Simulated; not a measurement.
CH5AlO2Si can be A, `[OH][Al]1[O]C[SiH2]1`, or B, `[OH][Al]1[CH2][SiH]1O`.

Gas-phase electronic energies from the program, PBE0-D4/def2-TZVP geometries. CBS: MP2 limit from def2 TZ/QZ plus the TZ coupled-cluster correction, frozen cores. DFT in def2-TZVPP. B3LYP here is the variant with VWN-RPA as its local correlation; programs differ in this. Each species was taken in one conformer, which may not be the lowest.

(1) Which is lower in electronic energy at CCSD(T)/CBS, and by how much? (Estimate.)

(2) Give E(B) − E(A) in kcal/mol with PBE0-D4, PBE-D4, B3LYP-D4, CCSD(T)/def2-TZVPP, ωB97M-V, B3LYP, HF/def2-TZVPP. (Estimate.)

Largest T1 diagnostic: 0.015.

Answers

(1) Computed: A, by 7.3 kcal/mol.

(2) The calculation gave: PBE0-D4 8.2, PBE-D4 8.2, B3LYP-D4 9.3, CCSD(T)/def2-TZVPP 8.3, ωB97M-V 8.0, B3LYP 9.0, HF/def2-TZVPP 10.3. None reverses the order clearly.

In def2-TZVPP, CCSD(T) changes the Hartree–Fock value by −2.0 kcal/mol (the triples alone add −0.3 kcal/mol) and MP2 changes it by −3.6 kcal/mol.

Wall-clock times of runs on species here (10 atoms): PBE-D4/def2-TZVPP single point (2 runs), 1.2 to 2.8 s each; CCSD(T)/def2-TZVPP single point (2 runs), 30 s to 2.1 min each. They ran on 4 threads of Arm Neoverse V1 or Intel Xeon 6975P-C. The hosts were shared, and the program was a development build.
